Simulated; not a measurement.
`C#C[SiH](F)OC` → `CC1(F)[SiH2]C1=O`  (isomerisation)

Computed with an electronic-structure code on PBE0-D4/def2-TZVP structures; ΔE is electronic, products minus reactants. CBS: MP2 limit from def2 TZ/QZ plus the TZ coupled-cluster correction, frozen cores. Functionals use def2-TZVPP. One conformer a species, not always the lowest.

CCSD(T)/CBS gives +4.16 eV.

Question: Another level gave +4.31 eV. Which?
A. CCSD/def2-TZVPP
B. HF/def2-TZVPP
C. PBE/def2-TZVPP
D. SCS-MP2/def2-TZVPP

Answer: D. SCS-MP2/def2-TZVPP 4.31, HF/def2-TZVPP 4.72, CCSD/def2-TZVPP 4.22, PBE 3.20 eV.

Largest T1 diagnostic among the species: 0.016.

From PBE to PBE0 (25 % exact exchange), in def2-TZVPP and without D4, ΔE moves by +0.30 eV. In def2-TZVPP, CCSD(T) changes the Hartree–Fock value by −0.64 eV (the triples alone add −0.14 eV) and MP2 changes it by −0.46 eV.

CCSD(T)/CBS has its own doubt, a few kJ/mol and more with outer-core shells, so smaller differences from it don't rank the levels.

Wall times of runs on species here (11 atoms): PBE0-D4/def2-TZVPP single point (2 runs), 3.5 to 4 s each; CCSD(T)/def2-TZVPP single point (2 runs), 4.5 to 5.6 min each. They ran on 4 threads of Arm Neoverse V1. The hosts were shared, and the program was a development build.
